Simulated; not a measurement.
Saddle point of C2H7BClN, singlet (C₂H₇BClN ([CH3][N]([CH3])[BH][Cl]) → C₂H₆BN ([CH3][N]1[BH][CH2]1) + HCl; bonds formed: B1–C5, Cl2–H6; bonds broken: B1–Cl2, C5–H6), PBE0-D4/def2-TZVP structure:

```xyz
12
angstrom
B 0.2785 0.0145 -1.1962
Cl 2.5975 0.6109 -0.9893
N -0.3643 -0.3169 -0.0593
C -0.7785 -1.2352 0.9481
C -0.1145 1.1070 0.0190
H 1.1765 1.1998 -0.6993
H 0.3054 -0.1176 -2.3666
H -0.0867 -1.2257 1.7978
H -1.7787 -0.9857 1.3135
H -0.8014 -2.2408 0.5281
H 0.5281 1.4176 0.8482
H -0.9620 1.7722 -0.1441
```

Energies are electronic, without zero-point energy. Barriers and step energies count from the start structure reached by relaxing down the imaginary mode; all methods use the PBE0-D4 structures, on which another method's saddle can fall below an end. Basis: def2-TZVPP, with def2-QZVPP for the basis limit; cores frozen in the correlated methods. B3LYP uses VWN-RPA correlation. Extrapolation: Hartree–Fock as exp(−7.88 √X), correlation as X^−2.97.

| method | barrier (kJ/mol) | step energy (kJ/mol) |
| --- | --- | --- |
| SPW92 | 305.0 | 276.5 |
| PBE-D4 | 315.3 | 263.3 |
| BLYP-D4 | 334.5 | 265.2 |
| r2SCAN-D4 | ? | 276.5 |
| B97M-V | ? | 275.2 |
| PBE0-D4 | 337.9 | 275.0 |
| B3LYP-D4 | 351.6 | 274.5 |
| r2SCAN0-D4 | 349.5 | 282.9 |
| BHLYP-D4 | 379.8 | 289.3 |
| CAM-B3LYP-D4 | 362.4 | 278.7 |
| wB97X-V | 360.5 | 278.5 |
| wB97M-V | 354.6 | 276.2 |
| B2PLYP | ? | 275.9 |
| PBE-QIDH | 357.7 | 284.4 |
| RPA on PBE | 367.6 | 277.4 |
| HF | 420.8 | 291.7 |
| MP2 | 360.4 | 282.0 |
| CCSD | 380.1 | 282.5 |
| CCSD(T) | 368.9 | 281.1 |

Question: Fill in the withheld barriers. (To be estimated.)

Answer: Computed: B2PLYP 359.1; B97M-V 351.9; r2SCAN-D4 335.3 kJ/mol. Each is the energy of the saddle less that of the start structure, by the same method.

For comparison, the barrier by CCSD(T) at an estimated basis limit (MP2 extrapolated from triple and quadruple zeta, plus CCSD(T) − MP2 in triple zeta) is 363.4 kJ/mol.

No T1 diagnostic of these runs exceeds 0.013.

Labels in which every atom is bracketed show which atoms are joined, not bond orders.

For scale, one of the runs: CCSD(T)/def2-TZVPP, 264 basis functions, launched by `dft run in.yaml --threads 8 --pin off --events-out ev --progress --plain --max-ram 19148MiB`. Hardware: 8 CPU threads of an Arm Neoverse V2, shared host. Wall time 71 s; peak host memory 6.6 GiB.
